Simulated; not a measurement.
Reaction (formal exchange of groups at the Si–Zn bond): `OB[SiH2][ZnH]` + BH₃ → `B[SiH2]BO` + `[ZnH2]`

Isolated molecules relaxed with PBE0-D4/def2-TZVP; ΔE leaves out vibrations. CCSD(T)/CBS adds triple-zeta CCSD(T) − MP2 to the extrapolated MP2 energy (def2 sets, frozen cores). This one scheme is used for every species. Functionals use def2-TZVPP. B3LYP here is the variant with VWN-RPA as its local correlation; programs differ in this. Scalar relativity is left out up to krypton. One conformer a species, not always the lowest.

`OB[SiH2][ZnH]`:

Cartesian coordinates in Å:
```
O 1.255 1.534 0.889
B 0.044 1.201 0.384
Si -0.565 -0.718 0.444
Zn 0.023 -1.798 -1.597
H 1.474 2.464 0.778
H -0.624 2.054 -0.148
H -2.051 -0.771 0.595
H 0.030 -1.470 1.590
H 0.414 -2.496 -2.935
```

BH₃:

```xyz
4

B     0.000    0.000    0.000
H     0.439    0.144   -1.100
H    -0.282   -1.091    0.392
H    -0.157    0.947    0.709
```

`B[SiH2]BO`:

Cartesian coordinates in Å:
```
B -0.781 1.190 1.231
Si 0.392 0.730 -0.316
B 0.568 -1.307 -0.239
O -0.072 -2.124 -1.101
H -1.969 1.256 1.111
H -0.327 1.320 2.330
H -0.204 1.117 -1.632
H 1.752 1.333 -0.212
H 1.241 -1.851 0.591
H -0.599 -1.665 -1.762
```

`[ZnH2]`:

Z-matrix (Å, degrees):
```
Zn
H 1 1.544
H 1 1.544 2 180.0
```

Question: Is it downhill or uphill in electronic energy at CCSD(T)/CBS, and by how much? (Best estimate.)

Answer: Computed: Uphill: ΔE = +45.1 kJ/mol.

Question: What do these levels give: PBE-D4, B3LYP-D4, CAM-B3LYP-D4, ωB97X-V, ωB97M-V, B2PLYP, PBE, revPBE, MP2/def2-SVP, MP2/def2-TZVPP, SCS-MP2/def2-TZVPP, MP2/def2-QZVPP? (An estimate is asked.)

Answer: the program gave: PBE-D4 36.5, B3LYP-D4 42.5, CAM-B3LYP-D4 40.6, ωB97X-V 40.3, ωB97M-V 42.6, B2PLYP 44.5, PBE 37.0, revPBE 38.6, MP2/def2-SVP 53.0, MP2/def2-TZVPP 47.0, SCS-MP2/def2-TZVPP 45.8, MP2/def2-QZVPP 49.0 kJ/mol.

Largest T1 diagnostic among the species: 0.016.

At CCSD(T), def2-SVP lies +4.1 kJ/mol from the extrapolated value and def2-TZVPP −3.5 kJ/mol. Leaving LDA and LC-ωPBE aside and taking each functional with its dispersion term where it has one, the values, not all of them listed here, spread over 17.7 kJ/mol, from B97M-V to BHLYP-D4. LDA lies −7.3 kJ/mol from PBE without D4. From BLYP to BHLYP (50 % exact exchange), in def2-TZVPP and without D4, ΔE moves by +5.5 kJ/mol.

Wall-clock times of runs on species here (3 to 10 atoms): CCSD(T)/def2-SVP single point (2 runs), 0.3 to 2.5 s each on 2 threads; BHLYP-D4/def2-TZVPP single point (4 runs), 0.4 to 3.1 s each on 2 to 4 threads; B3LYP-D4/def2-TZVPP single point (4 runs), 0.55 to 4.5 s each on 2 to 4 threads; B97M-V/def2-TZVPP single point (4 runs), 1.1 to 8.5 s each on 2 to 4 threads; PBE0-D4/def2-TZVP relaxation (4 runs), 2 to 39 s each on 2 to 4 threads; PBE0-D4/def2-TZVP vibrational analysis (4 runs), 3.5 s to 1.8 min each on 2 to 4 threads. They ran on Arm Neoverse V1 or Intel Xeon Platinum 8488C (where recorded). Some hosts were shared, so the times are rough. The program was a development build.
